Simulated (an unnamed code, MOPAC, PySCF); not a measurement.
Members of the series B-XY, Y = hydroxy; each row names its spin state. Gas-phase values, no solvent. One relaxed conformer stands for each flexible species; it need not be the lowest. Strings in code marks are SMILES.

Quantity: adiabatic spin-state energy, in kJ/mol. Semi-empirical values (MOPAC) are differences of heats of formation. In small anions like these the extra electron may be barely bound or unbound, above all in the triplet, and the value then depends on how diffuse the basis is. Level 3 differs from levels 1 and 2 in basis as well as in functional, so its much lower values for `O[B-]O` and `N[B-]O` cannot be put down to the functional alone.

Level 1: B3LYP-D3(BJ)/def2-TZVPD (PySCF)
Level 2: PBE-D3(BJ)/def2-TZVPD // B3LYP-D3(BJ)/def2-TZVPD (PySCF)
Level 3: r2SCAN/aug-cc-pVTZ // B3LYP-D3(BJ)/def2-TZVPD (unnamed code)
Level 4: PM6 // B3LYP-D3(BJ)/def2-TZVPD (MOPAC)

```tsv
species	level 1	level 2	level 3	level 4
`O[B-]O`: multiplicity 3 minus multiplicity 1	124.0	121.3	67.6	169.6
`[C-]#[N+][B-]O`: multiplicity 3 minus multiplicity 1	97.5	81.7	61.6	102.2
`O=C[B-]O`: multiplicity 3 minus multiplicity 1	10.26	6.30	-13.57	20.48
`O[B-][AlH2]`: multiplicity 3 minus multiplicity 1	32.16	26.79	12.78	-9.19
`N[B-]O`: multiplicity 3 minus multiplicity 1	104.1	100.6	42.3	186.1
`C=C[B-]O`: multiplicity 3 minus multiplicity 1	40.39	34.12	13.36	30.86
`[BH-]O`: multiplicity 3 minus multiplicity 1	79.9	70.0	33.76	83.9
`B[B-]O`: multiplicity 3 minus multiplicity 1	65.5	59.2	48.4	8.32
`O[B-][SiH3]`: multiplicity 3 minus multiplicity 1	52.7	42.0	24.74	54.6
`N#C[B-]O`: multiplicity 3 minus multiplicity 1	50.5	37.77	17.21	75.4
`O[B-]S`: multiplicity 3 minus multiplicity 1	120.6	101.5	85.3	94.6
`C#C[B-]O`: multiplicity 3 minus multiplicity 1	36.15	26.13	8.09	70.8
```
